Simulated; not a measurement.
A set of 12 reactions (ligand exchange), with CCSD(T)/CBS values in kJ/mol:

```tsv
reaction	ΔE
`[OH][GeH]` + `[SiH3]N[SiH3]` → `[SiH3][N]([SiH3])[GeH]` + H₂O	-6.7
`OB(F)Br` + HBr → `FB(Br)Br` + H₂O	64.3
`[F][Mg][O][SiH3]` + HBr → `[F][Mg][Br]` + `O[SiH3]`	-49.4
`[CH3][GaH][SiH2]S` + CH₃OH → `C[O][GaH][CH3]` + `[SiH3]S`	-55.4
`C=[CH][GaH][Cl]` + H–F → `C=[CH][GaH][F]` + HCl	35.8
`[NH2][Mg][OH]` + CH₃SH → `C[S][Mg][OH]` + NH₃	-59.7
`C[O][In]([F])[F]` + CH₃NH₂ → `C[NH][In]([F])[F]` + CH₃OH	1.2
`BB1BO1` + `C[SiH](S)Cl` → `BS[SiH](C)Cl` + `B1BO1`	-92.0
`CC[BH][AlH2]` + H–F → `F[BH][AlH2]` + `CC`	-128.8
`B[SiH](Cl)O[SiH3]` + HCl → `[SiH3]O[SiH](Cl)Cl` + BH₃	-124.9
`[OH][GeH2][GeH3]` + `NC=O` → `O=C[NH][GeH3]` + `[OH][GeH3]`	11.4
`BN=C` + `CN[SiH2]N` → `BN(C)[SiH2]N` + `C=N`	-26.4
```

Isolated molecules relaxed with PBE0-D4/def2-TZVP; ΔE leaves out vibrations. CCSD(T)/CBS adds triple-zeta CCSD(T) − MP2 to the extrapolated MP2 energy (def2 sets, frozen cores). This one scheme is used for every species. DFT in def2-TZVPP. B3LYP here is the variant with VWN-RPA as its local correlation; programs differ in this. def2 core potentials past Kr. For Br, Ga, Ge, In, Mg outer-core shells are correlated without core-valence functions, which leaves a few kJ/mol of doubt a bond. Scalar relativity is left out up to krypton. One conformer a species, not always the lowest. Close contacts that the SMILES don't draw, and that count in the energies: S···Ga 2.84 Å in `[CH3][GaH][SiH2]S`.

Task: Give the mean, mean absolute and largest difference (level minus CCSD(T)/CBS, kJ/mol) for: r2SCAN-D4, B3LYP-D4, ωB97M-V, B2PLYP, PBE, r2SCAN, B3LYP, HF/def2-TZVPP, MP2/def2-TZVPP, SCS-MP2/def2-TZVPP, CCSD/def2-TZVPP, HF/def2-QZVPP, HF/CBS(def2), MP2/CBS(def2). (An estimate is asked.)

Result: The calculation gave: 
```tsv
level	mean	mean absolute	largest
r2SCAN-D4	3.5	7.2	16.5
B3LYP-D4	2.6	6.4	13.7
ωB97M-V	0.5	4.8	11.5
B2PLYP	0.7	7.2	15.5
PBE	7.2	11.1	23.6
r2SCAN	3.6	7.8	17.6
B3LYP	4.0	11.4	24.4
HF/def2-TZVPP	-3.5	14.5	-30.1
MP2/def2-TZVPP	-3.3	3.7	-9.6
SCS-MP2/def2-TZVPP	-3.2	6.0	-14.2
CCSD/def2-TZVPP	-0.2	4.4	9.2
HF/def2-QZVPP	-3.4	15.0	-32.3
HF/CBS(def2)	-3.4	15.1	-32.6
MP2/CBS(def2)	-2.8	3.9	-11.8
```

The largest T1 diagnostic in the set is 0.017, for `C[O][In]([F])[F]` (customary mark 0.02).

CCSD(T)/CBS is a level of theory with its own doubt, and the functionals carry their triple-zeta basis error, so these figures describe this set and don't rank the functionals.

Wall-clock times of runs on species here (2 to 14 atoms): PBE0-D4/def2-TZVPP single point (43 runs), 0.15 to 4.9 s each on 2 to 4 threads; r2SCAN-D4/def2-TZVPP single point (43 runs), 0.45 to 7.5 s each on 2 to 4 threads; wB97M-V/def2-TZVPP single point (43 runs), 0.55 to 19 s each on 2 to 4 threads; CCSD(T)/def2-TZVPP single point (43 runs), 0.25 s to 9.8 min each on 2 to 4 threads, plus one NVIDIA H100 GPU for 2 of the runs; CCSD(T)/def2-QZVPP single point (16 runs), 0.75 s to 4.8 min each on 2 to 4 threads, plus one NVIDIA H100 GPU for 4 of the runs; PBE0-D4/def2-TZVP vibrational analysis (41 runs), 0.8 s to 4.6 min each on 2 to 4 threads. They ran on various AMD EPYC, Arm Neoverse and Intel Xeon processors (where recorded). Some hosts and some GPUs were shared with other jobs. The program was a development build.
